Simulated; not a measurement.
Program: an electronic-structure code. Geometries: PBE0-D4/def2-TZVP. ΔE: electronic, gas phase. CBS: MP2 limit from def2 TZ/QZ plus the TZ coupled-cluster correction, frozen cores. DFT in def2-TZVPP. B3LYP here is the variant with VWN-RPA as its local correlation; programs differ in this. For Se outer-core shells are correlated without core-valence functions, which leaves a few kJ/mol of doubt a bond. Scalar relativity is left out up to krypton. Each species was taken in one conformer, which may not be the lowest.

Consider the substitution at a C–C bond: `CN=CC(C)=N` + `C[SeH]` → `C/N=C\[Se]C` + `CC=N`.

(1) Is it downhill or uphill in electronic energy at CCSD(T)/CBS, and by how much? (Estimate.)

(2) What do these levels give: r2SCAN-D4, PBE0-D4, B3LYP-D4, ωB97M-V, r2SCAN, PBE0, HF/def2-TZVPP, MP2/def2-TZVPP, SCS-MP2/def2-TZVPP, CCSD(T)/def2-TZVPP, SCS-MP2/def2-QZVPP, HF/CBS(def2)? (Best estimate.)

Largest T1 diagnostic among the species: 0.012.

## Answers

(1) The calculation gave: Uphill: ΔE = +5.1 kcal/mol.

(2) The program gave: r2SCAN-D4 4.0, PBE0-D4 5.1, B3LYP-D4 4.8, ωB97M-V 6.1, r2SCAN 4.0, PBE0 5.2, HF/def2-TZVPP 9.7, MP2/def2-TZVPP 4.4, SCS-MP2/def2-TZVPP 5.2, CCSD(T)/def2-TZVPP 5.4, SCS-MP2/def2-QZVPP 5.0, HF/CBS(def2) 9.7 kcal/mol.

From PBE to PBE0 (25 % exact exchange), in def2-TZVPP and without D4, ΔE moves by +2.0 kcal/mol. In def2-TZVPP, CCSD(T) changes the Hartree–Fock value by −4.3 kcal/mol (the triples alone add −0.8 kcal/mol) and MP2 changes it by −5.4 kcal/mol.

Wall times of runs on species here (6 to 14 atoms): PBE0-D4/def2-TZVPP single point (4 runs), 1.1 to 1.9 s each; CCSD(T)/def2-TZVPP single point (4 runs), 12 s to 3.4 min each. They ran on 2 to 4 threads of AMD EPYC 9R45 or Intel Xeon 6975P-C (where recorded). Some hosts were shared, so the times are rough. The program was a development build.
